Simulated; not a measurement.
Consider the ligand exchange at the Si–N bond: `[SiH3]NC(Cl)=[Se]` + `[CH3][Ga]([CH3])[OH]` → `[CH3][Ga]([CH3])[O][SiH3]` + `NC(Cl)=[Se]`.

Calculated with an electronic-structure code (gas phase, PBE0-D4/def2-TZVP geometries, no zero-point term in ΔE). CCSD(T)/CBS is the MP2 limit (def2-TZVPP, def2-QZVPP) plus CCSD(T) − MP2 in def2-TZVPP, frozen cores. Functionals use def2-TZVPP. HSE06 is defined as in plane-wave codes. For Ga, Se outer-core shells are correlated without core-valence functions, which leaves a few kJ/mol of doubt a bond. Scalar relativity is left out up to krypton. One conformer a species, not always the lowest.

```
                    species  HSE06 energy (Eh)
        `[SiH3]NC(Cl)=[Se]`        -3245.89751
     `[CH3][Ga]([CH3])[OH]`        -2080.16688
`[CH3][Ga]([CH3])[O][SiH3]`        -2370.77486
              `NC(Cl)=[Se]`        -2955.31162
```

**Question.** Work out ΔE.

**Answer.** ΔE = (-2370.77486) + (-2955.31162) − (-3245.89751) − (-2080.16688) = -0.02209 Eh = -13.9 kcal/mol. CCSD(T)/CBS gives -13.4 kcal/mol.

Largest T1 diagnostic among the species: 0.016.

From PBE to PBE0 (25 % exact exchange), in def2-TZVPP and without D4, ΔE moves by −1.4 kcal/mol. In def2-TZVPP, CCSD(T) changes the Hartree–Fock value by +5.7 kcal/mol (the triples alone add +0.9 kcal/mol) and MP2 changes it by +6.3 kcal/mol.

Wall-clock times of runs on species here: PBE0-D4/def2-TZVP vibrational analysis (4 runs), 84 s to 2.8 min each. They ran on 2 to 4 threads of AMD EPYC 7B13 or AMD EPYC 7R13 (where recorded), plus one NVIDIA H100 GPU for one of the runs. Some shared hosts and GPUs; development build.
